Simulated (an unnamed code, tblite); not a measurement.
Two members of one family (Series W(NEt)X4), computed with the unnamed code in the gas phase; def2 core potentials for W, no spin–orbit coupling. The two geometries come from different levels. Singlets are spin-restricted. A dash marks a value that wasn't run or was left out as unsound. The structures are stationary points that may keep the symmetry of their start.

First: W(NEt)Br4 (singlet, charge 0, r2SCAN-D4/def2-SVP geometry).

```csv
atom,x (Å),y (Å),z (Å)
W1,0.364,0.840,1.721
N2,0.190,-0.259,0.420
C3,0.010,-1.100,-0.710
C4,-0.530,-0.322,-1.907
H5,0.986,-1.566,-0.942
H6,-0.678,-1.914,-0.416
H7,-0.664,-1.007,-2.758
H8,-1.501,0.135,-1.667
H9,0.167,0.475,-2.201
Br10,1.350,-0.569,3.515
Br11,-1.825,0.596,2.879
Br12,-0.517,2.950,0.744
Br13,2.648,1.741,1.320
```

| level | HOMO (eV) | LUMO (eV) | gap (eV) | vertical IE (eV) |
| --- | --- | --- | --- | --- |
| PBE-D4/def2-SVP | -6.33 | -4.86 | 1.46 | – |
| PBE-D4/def2-TZVP | -6.42 | -4.90 | 1.51 | 8.75 |
| r2SCAN-D4/def2-TZVP | -6.73 | -4.96 | 1.78 | 9.00 |
| PBE0-D4/def2-SVP | -7.56 | -4.41 | 3.15 | – |
| PBE0-D4/def2-TZVP | -7.60 | -4.36 | 3.24 | 9.22 |

Metal–donor distances: 1 × N 1.71 Å, 4 × Br 2.48 to 2.49 Å. The relaxed triplet lies at 1.43 eV (PBE-D4/def2-TZVP) to 1.47 eV (PBE0-D4/def2-TZVP) from the singlet.

Second: W(NEt)Me4 (singlet, charge 0, PBE0-D4/def2-SVP geometry).

```xyz
25

W     0.459    0.502    0.348
N    -1.190    0.272   -0.115
C    -2.510   -0.014   -0.555
C    -2.588   -1.353   -1.273
H    -3.190   -0.012    0.315
H    -2.857    0.794   -1.225
H    -3.620   -1.552   -1.601
H    -1.933   -1.358   -2.156
H    -2.269   -2.168   -0.608
C     1.068   -1.514    0.963
H     0.891   -2.293    0.209
H     0.560   -1.806    1.895
H     2.154   -1.490    1.168
C     0.642    0.773    2.460
H    -0.037    0.181    3.088
H     0.352    1.841    2.579
H     1.670    0.649    2.840
C     1.327    2.307   -0.412
H     2.429    2.320   -0.362
H     0.942    3.094    0.272
H     1.023    2.589   -1.431
C     1.513   -0.344   -1.369
H     1.202   -1.359   -1.648
H     2.594   -0.374   -1.142
H     1.369    0.317   -2.239
```

Estimate the same table for the second.


| level | HOMO (eV) | LUMO (eV) | gap (eV) | vertical IE (eV) |
| --- | --- | --- | --- | --- |
| PBE-D4/def2-SVP | -5.32 | -2.91 | 2.41 | – |
| PBE-D4/def2-TZVP | -5.47 | -3.01 | 2.46 | 7.87 |
| r2SCAN-D4/def2-TZVP | -5.70 | -2.85 | 2.85 | 7.97 |
| PBE0-D4/def2-SVP | -6.55 | -2.07 | 4.49 | – |
| PBE0-D4/def2-TZVP | -6.67 | -2.10 | 4.57 | 8.24 |

Metal–donor distances: 1 × N 1.73 Å, 4 × C 2.14 to 2.19 Å. The relaxed triplet lies at 1.68 eV (r2SCAN-D4/def2-TZVP) to 1.90 eV (B2PLYP/def2-TZVP) from the singlet.

Timing on AMD EPYC 7R13, for example: PBE-D4/def2-SVP single point in the unnamed code (2 runs, 13 to 25 atoms), 1.6 to 8.5 s each on 2 threads, plus one NVIDIA H100 GPU for one of the runs; PBE0-D4/def2-SVP single point in the unnamed code (2 runs, 13 to 25 atoms), 1.8 to 17 s each on 2 threads, plus one NVIDIA H100 GPU for one of the runs; PBE0-D4/def2-TZVP single point in the unnamed code (6 runs, 13 to 25 atoms), 2 to 17 s each on one NVIDIA H100 GPU, with 2 threads; PBE0-D4/def2-SVP relaxation in the unnamed code (25 atoms), 39 s on one NVIDIA H100 GPU, with 2 threads. The times give a sense of scale, and aren't a controlled comparison. The hosts and some GPUs were shared with other jobs. The unnamed code was a development build.
